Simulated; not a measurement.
Someone proposes this structure and relaxes it. C2H3Al, drawn as [C]=[CH][AlH2].

```xyz
6

C     -1.0440    -0.1003     0.0033
C     -1.7460     0.6423    -0.8461
Al     0.9171     0.0424     0.0451
H     -1.5520    -0.7849     0.6734
H      1.7599    -0.8504     1.0662
H      1.6649     1.0509    -0.9419
```
Charge 0, spin multiplicity 1.

Problem. Where does a relaxation with PBE/def2-TZVP, restricted as run take it?

Solution. After 18 energy evaluations the energy has fallen by 169.3 kJ/mol and it rearranges. Against the intended bonding: No longer counted as bonds: C1–Al3 (1.97 → 3.14 Å). Newly counted as bonds: C2–Al3 (2.87 → 1.91 Å). The end point (C2v): minimum.

Final geometry:
Bonds (Å): C1–C2 1.223, C1–H4 1.073, C2–Al3 1.913, Al3–H5 1.590, Al3–H6 1.590; angles (°): C2–C1–H4 180.0, C1–C2–Al3 180.0, C2–Al3–H5 118.8, C2–Al3–H6 118.8, H5–Al3–H6 122.5.

Another start of this set ends 47.7 kJ/mol lower at this level (bonds 1 Al–C, 1 C–C, 3 C–H; Cs). Bonds are judged by distance (1.2 times the sum of covalent radii, 1.32 for bridging hydrogen, 1.5 where pieces are held stiffly; atoms across a flat four-ring of two O, N, S or halogen bridges, and doubly bridged s-block atoms, are not joined).
